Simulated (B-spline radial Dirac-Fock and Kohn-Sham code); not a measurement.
## Scattering functions of Sb³⁺

System: the Sb³⁺ ion, [Kr] 4d10 5s2, inside a Watson sphere of charge -3 and radius 3 Å (a model of the Madelung potential; inside it an electron's potential energy is raised by 14.4 eV).

Calculated with a radial B-spline solver, using relativistic Hartree-Fock (Dirac-Fock) wave functions, averaged over the configuration. f₀ is the Fourier transform of the spherical electron density, S the Waller-Hartree incoherent function, and s = sin θ/λ.

```tsv
s (Å⁻¹)	f₀	S
0	48.000	0.000
0.04	47.647	0.444
0.05	47.452	0.681
0.07	46.945	1.274
0.08	46.636	1.617
0.1	45.921	2.367
0.12	45.092	3.165
0.15	43.684	4.377
0.18	42.140	5.551
0.23	39.424	7.392
0.28	36.703	9.139
0.34	33.599	11.162
0.42	29.890	13.699
0.52	26.053	16.580
0.64	22.583	19.738
0.78	19.750	23.013
0.96	17.190	26.378
1.18	14.651	29.382
1.46	11.724	32.249
1.79	8.928	34.917
2.2	6.742	37.492
2.71	5.404	39.856
3.33	4.506	41.902
```

f₀ starts at the number of electrons, 48, and has fallen to half at s ≈ 0.59 Å⁻¹. The sum of ⟨r²⟩ over the electrons is 30.28 bohr².
